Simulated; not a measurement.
Results of a calculation; reference values are marked as such.
Po71+, configuration [Ne] 3s2 3p1.

Level of theory: Dirac Kohn-Sham, exchange-only PBE, spin-unpolarised, spherical densities, finite nucleus; open shells fill j = l - 1/2 first; Fermi nuclear charge, rms radius 5.5628 fm (a radial shooting solver on a logarithmic mesh with Libxc functionals).

Energy parts (hartree):
part                   energy
total             -15776.3627
kinetic            19368.2636
electron-nucleus  -36188.7402
Hartree             1223.9200
exchange            -179.8062

Orbitals (lengths in bohr, moments of r in powers of bohr; r(max) is where P^2 peaks):
orbital  occ.  eigenvalue (hartree)      <r>  <1/r>    r(max)
1s1/2       2             -3658.687  0.01553  105.2  0.009477
2s1/2       2             -844.4536  0.06389  26.47   0.05514
2p1/2       2             -824.1436  0.05220  26.37   0.04011
2p3/2       4             -731.3829  0.06104  20.80   0.04790
3s1/2       2             -343.9934   0.1552  10.58    0.1484
3p1/2       1             -336.6899   0.1449  10.50    0.1370
3p3/2       0             -311.4491   0.1580  8.966    0.1506

The highest occupied level is 3p1/2 at -9161.8 eV. For comparison, the ionisation energy in NIST's Atomic Spectra Database is 9220 eV (theoretical). In exact Kohn-Sham theory the highest level is minus the ionisation energy; the functional's error, spin-orbit coupling or QED terms that a run lacks, the filling of open shells and the uncertainty of a tabulated value can all part the two.

Beside tabulated values, note that spin-unpolarised runs miss the spin-polarisation part of the exchange energy of open shells.

The calculation behind this took 0.04 s of wall time on one thread (processor not recorded).
